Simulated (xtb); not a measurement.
xtb input:

```bash
xtb mol.xyz --gfn 1 --opt tight --chrg 0 --uhf 0
```
mol.xyz:
```
2

Zr    -0.00000000    -0.00000000    -0.28629840
O      0.00000000     0.00000000     1.43149202
```

Question: Which total energy does the run end on?

Answer: -5.90902 Eh (GFN1-xTB). The run ends with zero HOMO-LUMO gap: Fermi smearing spreads the top two electrons over a degenerate pair of orbitals, one in each. The energy belongs to this fractionally occupied state, not to the closed-shell ¹Σ⁺ ground state of ZrO.
